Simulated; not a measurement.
Reactions of F2HInS (`[F][In]([F])[SH]`).

Calculated with an electronic-structure code (gas phase, PBE0-D4/def2-TZVP geometries, no zero-point term in ΔE). CCSD(T)/CBS adds triple-zeta CCSD(T) − MP2 to the extrapolated MP2 energy (def2 sets, frozen cores). This one scheme is used for every species. DFT in def2-TZVPP. Elements past krypton have def2 core potentials. For In, Mg, Se outer-core shells are correlated without core-valence functions, which leaves a few kJ/mol of doubt a bond. Scalar relativity is left out up to krypton. Each species was taken in one conformer, which may not be the lowest.

```tsv
reaction	ωB97X-V (kJ/mol)	MP2/CBS(def2) (kJ/mol)
`[F][In]([F])[SH]` + dimethylamine → `C[N](C)[In]([F])[SH]` + H–F	50	25
`[F][In]([F])[SH]` + H₂Se → `[F][In]([F])[SeH]` + H₂S	-22	-26
`[F][In]([F])[SH]` + H₂ → `[F][InH][SH]` + H–F	24	24
`[F][In]([F])[SH]` + H₂ → `[F][InH][F]` + H₂S	50	68
`[F][In]([F])[SH]` + CH₃OH → `C[O][In]([F])[SH]` + H–F	36	20
`[F][In]([F])[SH]` + `[CH3][Mg][N](C)C` → `C[N](C)[In]([F])[SH]` + `[CH3][Mg][F]`	-98	-110
`[F][In]([F])[SH]` + NH₃ → `[NH2][In]([F])[SH]` + H–F	45	29
`[F][In]([F])[SH]` + H₂O → `[OH][In]([F])[SH]` + H–F	28	17
```

(1) Give the CCSD(T)/CBS values in the same order. (An estimate is asked.)

Largest T1 diagnostic: 0.017, for `[F][InH][F]`.

Answers

(1) The program gave: 32, -25, 21, 59, 24, -103, 34, 21 kJ/mol.

Wall times of runs on species here: PBE0-D4/def2-TZVP vibrational analysis (15 runs), 0.15 s to 3.7 min each. They ran on 2 to 4 threads of various AMD EPYC, Arm Neoverse and Intel Xeon processors (where recorded). Some shared hosts; development build.
